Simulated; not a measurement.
Relative stability

The two ends of one reaction step of CH₆InNO, closed shell (PBE0-D4/def2-TZVP).

A:

```xyz
10
angstrom
In 0.1285 -0.4285 -0.5407
O -0.2353 1.9267 0.1056
N -0.1444 0.6131 -2.1259
H -0.2639 1.9027 -0.8939
C 0.3647 -1.4725 1.2771
H -1.0835 2.2649 0.4026
H 0.0162 0.1420 -3.0118
H -0.5949 -1.5382 1.7907
H 0.7401 -2.4783 1.0906
H 1.0726 -0.9319 1.9056
```

B:

```
10
angstrom
In -0.0963 0.3234 -0.1221
O -0.6756 2.1053 0.5720
N -0.1786 0.4226 -2.1287
H -0.1905 1.3438 -2.5409
C 0.3225 -1.3235 1.1723
H -0.7437 2.1449 1.5276
H 0.3821 -0.1987 -2.6906
H -0.5558 -1.5402 1.7814
H 0.5850 -2.2094 0.5952
H 1.1508 -1.0680 1.8339
```

Basis: def2-TZVPP; cores frozen in the correlated methods. Filled d shells of the heavier atoms are correlated. Core potentials replace the inner electrons of the atoms past krypton. The def2 sets are not built for correlating such inner shells, so the correlated values are less sure here. B3LYP uses VWN-RPA correlation.

Problem. Which structure is lower at CCSD(T), and by how much? (Judge from chemistry; the value comes from the calculation.)

Solution. By the calculation: B, by 166.0 kJ/mol (electronic energy, against the other). By their contacts, A is CH₆InNO ([CH3][In]([NH])[OH2]) and B is CH₆InNO ([CH3][In]([NH2])[OH]).

All methods give the same order:

```tsv
method	E(B) − E(A) (kJ/mol)
SPW92	-138.1
PBE-D4	-144.9
BLYP-D4	-144.0
r2SCAN-D4	-159.4
B97M-V	-163.7
PBE0-D4	-167.8
B3LYP-D4	-163.0
r2SCAN0-D4	-175.5
BHLYP-D4	-189.3
CAM-B3LYP-D4	-178.9
wB97X-V	-187.0
wB97M-V	-179.3
B2PLYP	-161.5
PBE-QIDH	-174.9
RPA on PBE	-159.3
HF	-227.8
MP2	-156.4
CCSD	-179.4
CCSD(T)	-166.0
```

No T1 diagnostic of these runs exceeds 0.020.

Labels in which every atom is bracketed show which atoms are joined, not bond orders.

For scale, one of the runs: CCSD(T)/def2-TZVPP, 227 basis functions, launched by `dft run in.yaml --threads 4 --pin off --events-out ev --progress --plain --max-ram 9574MiB`. Hardware: 4 CPU threads of an Arm Neoverse V1, shared host. Wall time 2.2 min; peak host memory 4.3 GiB.
